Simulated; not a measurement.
## One reagent, a row of partners

Four-centre ligand exchange: H₂O meets different compounds of Si. Each row is one chosen step, not always the lowest open to these reactants.

Gas-phase electronic energies, without zero-point energy, by CCSD(T) at an estimated basis limit (MP2 extrapolated from triple and quadruple zeta, plus CCSD(T) − MP2 in triple zeta); the program, def2-TZVPP and QZVPP, frozen cores, open shells unrestricted and without spin–orbit coupling, on PBE0-D4/def2-TZVP structures. Extrapolation: Hartree–Fock as exp(−7.88 √X), correlation as X^−2.97. All energies, in kJ/mol, count from the separated reactants, without counterpoise correction; the start and end structures are the complexes reached by relaxing down from the saddle, and deeper ones may exist. Brackets give SMILES, or, where every atom is bracketed, only which atoms are joined. Steps whose reference was doubtful or whose search ended elsewhere are left out.

| reactants | products | broken | formed | start structure | saddle | end structure | saddle by PBE-D4/TZ |
| --- | --- | --- | --- | --- | --- | --- | --- |
| Si₂H₃Cl₃ ([SiH3][Si]([Cl])([Cl])[Cl]) + H₂O | SiHCl₃O ([OH][Si]([Cl])([Cl])[Cl]) + SiH₄ | H–O, Si–Si | H–Si, O–Si | -17.3 | 182.2 | -107.3 | 142.2 |
| C₂H₈Si (C[SiH2]C) + H₂O | CH₆OSi ([CH3][SiH2][OH]) + CH₄ | C–Si, H–O | C–H, O–Si | -10.4 | 203.3 | -100.3 | 166.8 |
| Si₃N₂H₈F ([F][Si]([NH][SiH3])[NH][SiH3]) + H₂O | Si₂NH₅OF ([OH][Si]([F])[NH][SiH3]) + SiNH₅ ([NH2][SiH3]), still joined by a dative N–Si bond | H–O, N–Si | H–N, O–Si | -26.8 | 80.6 | -25.8 | 44.4 |
| Si₂H₄O₂F₂ ([OH][Si]([F])([F])[O][SiH3]) + H₂O | SiH₂O₂F₂ ([OH][Si]([OH])([F])[F]) + SiH₄O ([OH][SiH3]) | H–O, O–Si | H–O, O–Si | -32.2 | ? | -16.2 | 74.6 |
| CH₅ClSi ([CH3][SiH2][Cl]) + H₂O | CH₆OSi ([CH3][SiH2][OH]) + HCl | Cl–Si, H–O | Cl–H, O–Si | -15.1 | 83.8 | -12.3 | 65.0 |
| Si₂H₅F ([F][SiH2][SiH3]) + H₂O | Si₂H₆O ([OH][SiH2][SiH3]) + HF | F–Si, H–O | F–H, O–Si | -16.5 | 113.9 | 6.6 | 81.9 |

Q: Fit a straight line of the saddle against the PBE-D4 saddle to the 5 complete rows, and use it to predict the missing value.

A: Means: x̄ = 100.1, ȳ = 132.8. Σ(x − x̄)(y − ȳ) = 11750 and Σ(x − x̄)² = 10890, so the slope is 1.080 (correlation 0.99). For x = 74.6: y = 132.8 + 1.080 × (74.6 − (100.1)) = 105.3 kJ/mol. The calculation gives 104.3 kJ/mol, so the line misses by 1.0 kJ/mol.

Above its own start structure that saddle lies 136.4 kJ/mol.

Q: How do the PBE-D4 saddles lie against the coupled-cluster estimate?

A: All lower, by 18.8 to 40.0 kJ/mol.

No T1 diagnostic of these runs exceeds 0.014. ⟨S²⟩ of the unrestricted Hartree–Fock references: 0.75 to 0.76 (a pure state has 0.75).

For scale, one of the runs: CCSD(T)/def2-TZVPP, 390 basis functions, launched by `dft run in.yaml --threads 4 --pin off --events-out ev --progress --plain --max-ram 66560MiB --backend cuda --devices 0, --max-vram 37GiB`. Hardware: 4 CPU threads of an AMD EPYC 7R13 and a share of one NVIDIA H100, shared host. Wall time 110 s; peak host memory 1.7 GiB.
